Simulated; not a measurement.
Reactions of F$_{2}$H$_{6}$N$_{2}$OSi$_{2}$, SMILES `N[SiH](F)O[SiH](N)F`.

Isolated molecules relaxed with PBE0-D4/def2-TZVP; ΔE leaves out vibrations. CCSD(T)/CBS is the MP2 limit (def2-TZVPP, def2-QZVPP) plus CCSD(T) − MP2 in def2-TZVPP, frozen cores. This one scheme is used for every species. DFT in def2-TZVPP. B3LYP here is the variant with VWN-RPA as its local correlation; programs differ in this. For Ge outer-core shells are correlated without core-valence functions, which leaves a few kJ/mol of doubt a bond. Scalar relativity is left out up to krypton. One conformer a species, not always the lowest.

| reaction | HF/CBS(def2) (eV) | ωB97M-V (eV) | B3LYP-D4 (eV) | PBE0-D4 (eV) | CCSD(T)/CBS(def2) (eV) |
| --- | --- | --- | --- | --- | --- |
| `N[Si@@H](F)O[Si@@H](N)F` + `CBOC` → `CBO[SiH](N)F` + `CO[SiH](N)F` | 0.30 | 0.30 | 0.32 | 0.31 | 0.32 |
| `N[Si@@H](F)O[Si@@H](N)F` + `N[SiH](S)Cl` → `N[Si@H](F)S[Si@@H](N)Cl` + `N[SiH](O)F` | 0.99 | 0.64 | 0.67 | 0.55 | 0.67 |
| `N[Si@@H](F)O[Si@@H](N)F` + `[NH2][GeH2][NH2]` → `[NH2][GeH2][NH][SiH](N)F` + `N[SiH](O)F` | 0.67 | 0.40 | 0.43 | 0.37 | 0.41 |
| `N[Si@@H](F)O[Si@@H](N)F` + `CN[SiH](N)F` → `N[Si@H](F)N[Si@H](N)F` + `CO[SiH](N)F` | 0.85 | 0.67 | 0.67 | 0.66 | 0.71 |
| `N[Si@@H](F)O[Si@@H](N)F` + HCl → `N[SiH](F)Cl` + `N[SiH](O)F` | 0.40 | 0.24 | 0.30 | 0.20 | 0.27 |

Largest T1 diagnostic: 0.012, for `CBOC`.

Wall times of runs on species here (2 to 14 atoms): PBE0-D4/def2-TZVPP single point (13 runs), 0.2 to 19 s each on 2 to 4 threads, plus one NVIDIA H100 GPU for 4 of the runs; PBE0-D4/def2-TZVP vibrational analysis (8 runs), 1.5 s to 2.5 min each on 2 to 4 threads. They ran on various AMD EPYC, Arm Neoverse and Intel Xeon processors (where recorded). Some hosts and some GPUs were shared, and the program was a development build.
